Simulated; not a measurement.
Reactions of `OC(S)=[CH][AlH2]`.

Calculated with an electronic-structure code (gas phase, PBE0-D4/def2-TZVP geometries, no zero-point term in ΔE). CCSD(T)/CBS adds triple-zeta CCSD(T) − MP2 to the extrapolated MP2 energy (def2 sets, frozen cores). This one scheme is used for every species, atoms too. Double bonds are as drawn, so ΔE can hold a change between cis and trans. DFT in def2-TZVPP. No spin–orbit coupling; open shells (•) take unrestricted orbitals. Spin–orbit coupling would lower the free atoms: a little for Al, C, O, S. One conformer a species, not always the lowest. Close contacts that the SMILES don't draw, and that count in the energies: F···Al 2.07 Å in `C[CH]([AlH2])[SiH2]F`.

```
                                                               reaction  PBE0-D4 (kJ/mol)  r2SCAN-D4 (kJ/mol)
                    `O/C(S)=[CH]/[AlH2]` + H₂ → `O/C=[CH]\[AlH2]` + H₂S               -57                 -52
`O/C(S)=[CH]/[AlH2]` + `CC[SiH2]F` → `C[CH]([AlH2])[SiH2]F` + `C=C(O)S`                11                  13
                     `O/C(S)=[CH]/[AlH2]` → Al• + 2 C• + 5 H• + O• + S•              3501                3518
                            `O/C(S)=[CH]/[AlH2]` → `[CH3][AlH][C](=O)S`               -64                 -71
      `O/C(S)=[CH]/[AlH2]` + `CC(N)=S` → `CC(=S)[NH][AlH2]` + `C=C(O)S`               -56                 -56
```

Problem. Give the CCSD(T)/CBS values in the same order. (Estimate.)

Solution. The program gave: -59, 8, 3491, -66, -67 kJ/mol.

Largest T1 diagnostic: 0.018, for Al•.

Wall-clock times of runs on species here (2 to 13 atoms): PBE0-D4/def2-TZVPP single point (10 runs), 0.05 to 3.8 s each on 2 to 4 threads; PBE0-D4/def2-TZVP vibrational analysis (7 runs), 0.15 s to 2.7 min each on 2 to 4 threads, plus one NVIDIA H100 GPU for one of the runs. They ran on various AMD EPYC and Arm Neoverse processors (where recorded). Some hosts and some GPUs were shared with other jobs. The program was a development build.
